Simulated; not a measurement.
Consider the cleavage of the Si–Si bond: `[SiH3][Si]1(Cl)CN1` + `[SiH3]OCS` → `[SiH3]OCS[SiH3]` + `Cl[SiH]1CN1`.

Calculated with an electronic-structure code (gas phase, PBE0-D4/def2-TZVP geometries, no zero-point term in ΔE). CCSD(T)/CBS adds triple-zeta CCSD(T) − MP2 to the extrapolated MP2 energy (def2 sets, frozen cores). DFT in def2-TZVPP. One conformer a species, not always the lowest.

`[SiH3][Si]1(Cl)CN1`:

Cartesian coordinates in Å:
```
Si -0.144 -0.354 -2.024
Si 0.510 -0.002 0.177
Cl 2.564 -0.044 0.339
C -0.377 0.856 1.529
N -0.447 -0.636 1.438
H -1.618 -0.199 -2.112
H 0.526 0.643 -2.897
H 0.250 -1.724 -2.444
H 0.252 1.273 2.316
H -1.335 1.362 1.432
H -0.179 -1.175 2.246
```

`[SiH3]OCS`:

```xyz
10

Si   -1.587    0.256    0.395
O    -0.180   -0.572    0.164
C     1.044    0.071   -0.060
S     2.395   -1.097   -0.267
H    -2.643   -0.765    0.571
H    -1.884    1.119   -0.782
H    -1.494    1.128    1.598
H     1.337    0.684    0.800
H     0.990    0.719   -0.941
H     2.021   -1.544   -1.477
```

`[SiH3]OCS[SiH3]`:

Cartesian coordinates in Å:
```
Si 0.963 -0.240 -1.995
O 0.191 -0.733 -0.622
C -1.118 -0.352 -0.310
S -1.527 -0.734 1.415
Si 0.005 0.426 2.345
H 2.347 -0.752 -1.890
H 0.292 -0.786 -3.206
H 0.950 1.246 -2.081
H -1.847 -0.907 -0.909
H -1.267 0.721 -0.476
H 1.340 -0.218 2.282
H -0.403 0.572 3.764
H 0.074 1.756 1.682
```

`Cl[SiH]1CN1`:

Cartesian coordinates in Å:
```
Cl 1.877 0.574 -1.630
Si 0.039 0.579 -0.734
C -0.413 -0.840 0.312
N -0.125 0.496 0.947
H -0.847 1.471 -1.497
H -1.423 -1.207 0.477
H 0.347 -1.612 0.431
H 0.546 0.540 1.696
```

| level | ΔE (kJ/mol) | difference from CCSD(T)/CBS |
| --- | --- | --- |
| PBE-D4 | -35.6 | 12.5 |
| PBE0-D4 | -40.3 | 7.8 |
| HF/def2-TZVPP | -53.9 | -5.8 |
| MP2/def2-TZVPP | -53.8 | -5.7 |
| SCS-MP2/def2-TZVPP | -52.8 | -4.7 |
| CCSD/def2-TZVPP | -46.5 | 1.6 |
| CCSD(T)/def2-TZVPP | -45.9 | 2.2 |
| HF/def2-QZVPP | -54.1 | -6.0 |
| MP2/def2-QZVPP | -55.2 | -7.1 |
| HF/CBS(def2) | -54.1 | -6.0 |
| CCSD(T)/CBS | -48.1 | 0 |

Largest T1 diagnostic among the species: 0.012.

From PBE to PBE0 (25 % exact exchange), in def2-TZVPP and without D4, ΔE moves by −5.0 kJ/mol.

CCSD(T)/CBS has its own doubt, a few kJ/mol and more with outer-core shells, so smaller differences from it don't rank the levels.

Wall times of runs on species here (8 to 13 atoms): PBE-D4/def2-TZVPP single point (4 runs), 2 to 3.1 s each; PBE0-D4/def2-TZVPP single point (4 runs), 2.6 to 3.6 s each; MP2/def2-QZVPP single point (4 runs), 20 to 23 s each; PBE0-D4/def2-TZVP relaxation (4 runs), 16 to 80 s each; CCSD(T)/def2-TZVPP single point (4 runs), 52 s to 2.8 min each; PBE0-D4/def2-TZVP vibrational analysis (3 runs), 97 s to 2.4 min each. They ran on 2 to 4 threads of various Intel Xeon processors (where recorded). Some hosts were shared with other jobs. The program was a development build.
